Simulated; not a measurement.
Program: an electronic-structure code. Geometries: PBE0-D4/def2-TZVP. ΔE: electronic, gas phase. CBS: MP2 limit from def2 TZ/QZ plus the TZ coupled-cluster correction, frozen cores. Functionals use def2-TZVPP. def2 core potentials past Kr. For I outer-core shells are correlated without core-valence functions, which leaves a few kJ/mol of doubt a bond. Each species was taken in one conformer, which may not be the lowest.

Consider the redistribution: `N=CB[SiH3]` + `N[SiH2]I` → `[SiH3][SiH2]I` + `N=CBN`.

```json
{"level": "ωB97X-V", "ΔE (eV)": "-1.19"}
{"level": "B2PLYP", "ΔE (eV)": "-1.20"}
{"level": "CAM-B3LYP", "ΔE (eV)": "-1.21"}
{"level": "LC-ωPBE", "ΔE (eV)": "-1.22"}
{"level": "HF/def2-TZVPP", "ΔE (eV)": "-1.08"}
{"level": "CCSD/def2-TZVPP", "ΔE (eV)": "-1.19"}
{"level": "SCS-MP2/def2-QZVPP", "ΔE (eV)": "-1.16"}
{"level": "CCSD/CBS(def2)", "ΔE (eV)": "-1.18"}
```

(1) What does CCSD(T)/CBS give? (An estimate is asked.)

Largest T1 diagnostic among the species: 0.013.

Answers

(1) The calculation gave: -1.20 eV. The listed levels differ from it by 0.01, 0.00, -0.01, -0.02, 0.12, 0.01, 0.04, 0.02 eV.

In def2-TZVPP, CCSD(T) changes the Hartree–Fock value by −0.14 eV (the triples alone add −0.03 eV) and MP2 changes it by −0.12 eV. At CCSD(T), def2-SVP lies −0.21 eV from the extrapolated value and def2-TZVPP −0.01 eV.

CCSD(T)/CBS has its own doubt, a few kJ/mol and more with outer-core shells, so smaller differences from it don't rank the levels.

Wall times of runs on species here (7 to 10 atoms): LC-wPBE/def2-TZVPP single point (4 runs), 2.5 to 5.5 s each; PBE0-D4/def2-TZVPP single point (4 runs), 2.7 to 5.5 s each; PBE0-D4/def2-TZVP relaxation (4 runs), 17 s to 2.4 min each; PBE0-D4/def2-TZVP vibrational analysis (4 runs), 89 s to 4 min each. They ran on 2 threads of Arm Neoverse N1 or Arm Neoverse V1. The hosts were shared with other jobs. The program was a development build.
